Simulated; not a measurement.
Lr+, configuration [Xe] 4f14 5d10 5f14 6s1.75 6p6 7s2 7p0.25 (fractional occupations, a model configuration).

All-electron calculation, Dirac Kohn-Sham, PBE, spin-unpolarised, spherical densities, point nucleus; open shells fill j = l - 1/2 first. Program: a radial shooting solver on a logarithmic mesh with Libxc functionals.

Energy parts (hartree):
| part | energy |
|---|---|
| total | -37784.6661 |
| kinetic | 50252.8791 |
| electron-nucleus | -101241.2124 |
| Hartree | 13798.7987 |
| exchange-correlation | -595.1315 |

Orbitals (lengths in bohr, moments of r in powers of bohr):
orbital,occ.,eigenvalue (hartree),<r^2>
1s1/2,2,-5654.171,0.0001856
2s1/2,2,-1104.778,0.002683
2p1/2,2,-1068.051,0.001798
2p3/2,4,-816.4525,0.002953
3s1/2,2,-288.6696,0.01752
3p1/2,2,-272.1802,0.01556
3p3/2,4,-212.5009,0.02157
3d3/2,4,-188.0110,0.01595
3d5/2,6,-176.8602,0.01750
4s1/2,2,-78.41335,0.07953
4p1/2,2,-70.78567,0.07830
4p3/2,4,-54.37037,0.1035
4d3/2,4,-42.77577,0.1000
4d5/2,6,-39.92475,0.1075
4f5/2,6,-24.64756,0.09573
4f7/2,8,-23.84181,0.09914
5s1/2,2,-18.61016,0.3204
5p1/2,2,-15.42373,0.3400
5p3/2,4,-11.06575,0.4501
5d3/2,4,-6.51659,0.5360
5d5/2,6,-5.88090,0.5804
5f5/2,6,-0.83359,1.141
5f7/2,8,-0.73546,1.228
6s1/2,1.75,-2.94877,1.533
6p1/2,2,-1.97926,1.891
6p3/2,4,-1.29027,2.792
6d3/2,0,-0.34652,7.179
6d5/2,0,-0.31114,8.281
7s1/2,2,-0.44206,10.97
7p1/2,0.25,-0.27778,16.76
7p3/2,0,-0.21716,23.63

The highest occupied level is 7p1/2 at -7.559 eV. The configuration is held as typed, so some empty levels lie below it. The density falls to 0.001 e/bohr^3 at r = 4.65 bohr. Summed over all electrons, <r^2> = 72.66 bohr^2, which gives a Langevin (diamagnetic) susceptibility term of -57.5 x 10^-6 cm^3/mol.

Cost: the calculation behind this needed 0.3 s (wall time) on one thread (processor not recorded).
